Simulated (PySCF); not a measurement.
**Core-level binding energies of ethyldichloroborane**

Ethyldichloroborane, C2H5BCl2.
Geometry (PBE0-D3(BJ)/def2-SVP, Å), atoms numbered from 1 in this order:
```xyz
10
C2H5BCl2 angstrom
C     -1.2238    0.1900    0.2442
C      0.0289   -0.5305   -0.2335
B      1.3909    0.2208   -0.0943
Cl     1.4896    1.8746    0.4789
Cl     2.8926   -0.5841   -0.5265
H     -1.1571    0.4453    1.3127
H     -1.3768    1.1333   -0.3012
H     -2.1232   -0.4279    0.1039
H     -0.0545   -0.8064   -1.3028
H      0.1512   -1.5058    0.2736
```

Level of theory: delta-SCF UKS SCAN, pcX-2 on the ionised atom, pcseg-1 elsewhere, spin-free X2C (PySCF 2.14.0). Binding energies are ΔSCF values: E(core-ionised, relaxed orbitals) − E(ground state) at a fixed geometry, referred to the vacuum level.

Task: What binding energy does each computed site have?

Result: 
| atom(s) | environment | level | binding energy (eV) | 2p1/2 (eV) | above the level's lowest (eV) | count |
| --- | --- | --- | --- | --- | --- | --- |
| C1 | methyl carbon | C 1s | 290.93 | – | +0.12 | 1 |
| C2 | sp3 carbon bound to boron | C 1s | 290.81 | – | 0.00 | 1 |
| B3 | three-coordinate boron | B 1s | 198.28 | – | 0.00 | 1 |
| Cl4/Cl5 | chlorine bonded to B | Cl 2p3/2 | 206.49 | 208.15 | 0.00 | 2 |
| Cl4/Cl5 | chlorine bonded to B | Cl 1s | 2829.09 | – | 0.00 | 2 |

The 2 C 1s values lie within 0.12 eV of each other; Gaussian lines of 0.5 eV full width would blend them into one maximum.

Task: Give the binding energy of C 1s of C2 in hartree and in kJ/mol.

Result: 290.81 eV = 10.6871 Eh = 28059 kJ/mol.

Topologically equivalent atoms share the value of their first member; where this conformer doesn't relate them by symmetry, their own values could differ. 2p3/2 and 2p1/2 are the ΔSCF energy of one spin-free 2p hole plus the eigenvalues of a spin–orbit and ligand-field matrix of the shell. 2p1/2 minus 2p3/2 (ligand field included): Cl 1.65 eV. Geometry: PBE0-D3(BJ)/def2-SVP, one conformer, isolated molecule.

Time and hardware: the PySCF run behind this (10 atoms in its input) took 33 s on one thread (processor not recorded).
